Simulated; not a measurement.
At XXVI, 60 electrons, occupied as [Kr] 4d10 4f14 (the NIST ground configuration).

All-electron calculation, non-relativistic Kohn-Sham, LDA (Slater exchange, Perdew-Wang correlation), spin-unpolarised, spherical densities, point nucleus; relativity is left out, which matters for an element this heavy. Program: a radial shooting solver on a logarithmic mesh with Libxc functionals.

Energy parts (eV):
| part | energy |
|---|---|
| total | -571600.02 |
| kinetic | 571452.67 |
| electron-nucleus | -1319288.04 |
| Hartree | 185777.72 |
| exchange-correlation | -9542.38 |

Orbitals (lengths in bohr, moments of r in powers of bohr; <r^-3> diverges for s and p1/2):
| orbital | occ. | eigenvalue (eV) | <r> | <r^-3> |
|---|---|---|---|---|
| 1s | 2 | -85761.04 | 0.01781 | - |
| 2s | 2 | -15119.75 | 0.07475 | - |
| 2p | 6 | -14611.34 | 0.06308 | 21960 |
| 3s | 2 | -4142.682 | 0.1873 | - |
| 3p | 6 | -3897.795 | 0.1779 | 4886 |
| 3d | 10 | -3439.695 | 0.1546 | 881.1 |
| 4s | 2 | -1423.628 | 0.4027 | - |
| 4p | 6 | -1313.756 | 0.4031 | 1233 |
| 4d | 10 | -1109.828 | 0.4015 | 202.4 |
| 4f | 14 | -830.5127 | 0.3917 | 49.82 |
| 5s | 0 | -688.5026 | 0.7696 | - |
| 5p | 0 | -642.4703 | 0.7888 | 383.9 |

The highest occupied level is 4f at -830.51 eV. The density falls to 0.001 e/bohr^3 at r = 1.29 bohr. The electron density at the nucleus is 4.408e+05 e/bohr^3. Summed over all electrons, <r^2> = 6.437 bohr^2, which gives a Langevin (diamagnetic) susceptibility term of -5.1 x 10^-6 cm^3/mol. For comparison, the ionisation energy in NIST's Atomic Spectra Database is 790 eV (theoretical). In exact Kohn-Sham theory the highest level is minus the ionisation energy, but local and semilocal functionals leave it too shallow, through self-interaction and a potential that decays too fast; potentials with the right tail come closer.

The calculation behind this took 0.11 s of wall time on one thread (processor not recorded).
